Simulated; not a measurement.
Reactions of `[NH2][Mo]([OH])(=[S])=[S]`.

Calculated with an electronic-structure code (gas phase, PBE0-D4/def2-TZVP geometries, no zero-point term in ΔE). CBS: MP2 limit from def2 TZ/QZ plus the TZ coupled-cluster correction, frozen cores. DFT in def2-TZVPP. Elements past krypton have def2 core potentials. For Br, Mo, Sn, Ta, Zr outer-core shells are correlated without core-valence functions, which leaves a few kJ/mol of doubt a bond. Scalar relativity is left out up to krypton. Each species was taken in one conformer, which may not be the lowest.

| reaction | CCSD/CBS(def2) (eV) | ωB97X-V (eV) | CCSD(T)/CBS(def2) (eV) |
| --- | --- | --- | --- |
| `[NH2][Mo]([OH])(=[S])=[S]` + `C[SiH](Cl)[SiH2]O` → `[CH3][Mo]([NH2])(=[S])=[S]` + `O[SiH2][SiH](O)Cl` | -0.14 | 0.02 | -0.08 |
| `[NH2][Mo]([OH])(=[S])=[S]` + `[CH3][Zr]([OH])([F])[F]` → `[OH][Mo]([OH])(=[S])=[S]` + `[CH3][Zr]([NH2])([F])[F]` | 0.57 | 0.52 | 0.55 |
| `[NH2][Mo]([OH])(=[S])=[S]` + `CN(C)C` → `C[N](C)[Mo]([OH])(=[S])=[S]` + CH₃NH₂ | 0.05 | 0.09 | -0.01 |
| `[NH2][Mo]([OH])(=[S])=[S]` + `[NH2][Ta]([NH2])(=[O])[Cl]` → `[OH][Mo](=[S])(=[S])[Cl]` + `[NH2][Ta]([NH2])([NH2])=[O]` | 0.36 | 0.42 | 0.34 |
| `[NH2][Mo]([OH])(=[S])=[S]` + `N#CC(N)(F)[SiH3]` → `[NH2][Mo]([NH2])(=[S])=[S]` + `N#CC(O)(F)[SiH3]` | 0.46 | 0.50 | 0.47 |
| `[NH2][Mo]([OH])(=[S])=[S]` + `[F][Sn][Br]` → `[OH][Mo]([F])(=[S])=[S]` + `[NH2][Sn][Br]` | 0.23 | 0.15 | 0.21 |

Largest T1 diagnostic: 0.025, for `[OH][Mo]([OH])(=[S])=[S]`, so its coupled-cluster energy is less sure.

Wall-clock times of runs on species here (3 to 14 atoms): PBE0-D4/def2-TZVPP single point (19 runs), 1.1 to 5.5 s each on 2 to 4 threads, plus one NVIDIA H100 GPU for one of the runs; CCSD(T)/def2-TZVPP single point (19 runs), 3.7 s to 7.4 min each on 2 to 4 threads, plus one NVIDIA H100 GPU for 3 of the runs. They ran on various AMD EPYC, Arm Neoverse and Intel Xeon processors (where recorded). Some hosts and some GPUs were shared, and the program was a development build.
